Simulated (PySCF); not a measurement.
# Spinor energies of Ra⁸³⁺ (radium, charge +83)

Start: [He] 2s2 2p1; 2p3/2 filled at m_j = +3/2. Calculated with PySCF 2.14 in an uncontracted even-tempered set (16 s from 80 bohr⁻², ratio 2.4; 13 p from 100 bohr⁻², ratio 2.4; 5 d from 330 bohr⁻², ratio 2.6; 4 f from 490 bohr⁻², ratio 2.6): generalised Hartree-Fock with the X2C-1e Hamiltonian and a Gaussian nucleus; one run each with spin-orbit coupling (SO) screened by Boettger's factors, then bare. This is a chosen level, not necessarily the ground level.

| spinor shell | electrons | ε, screened SO (eV) | ε, bare SO (eV) | weight of nominal j (bare SO) | rms radius, bare SO (bohr) |
| --- | --- | --- | --- | --- | --- |
| 1s1/2 | 2 | -115442.0 | -115442.6 | 1.000 | 0.0163 |
| 2s1/2 | 2 | -28711.2 | -28711.4 | 1.000 | 0.0638 |
| 2p3/2 | 1 | -25090.5 | -25071.9 | 1.000 | 0.0613 |

| quantity | screened SO | bare SO |
| --- | --- | --- |
| E (hartree) | -11762.81269 | -11762.12784 |
| M_J | 3/2 | 3/2 |
| ⟨J²⟩ | 3.750 | 3.750 |
| ⟨L²⟩ | 2.000 | 2.000 |
| ⟨S²⟩ | 0.750 | 0.750 |

Each row is a mean over spinors that exchange with the open shell spreads, by up to 82.325 eV (2s1/2).

Breit and QED terms are absent; they matter most for the inner s and p1/2 levels.

Densities and radii are taken from the X2C orbitals without a picture-change correction, which distorts them close to the nucleus.
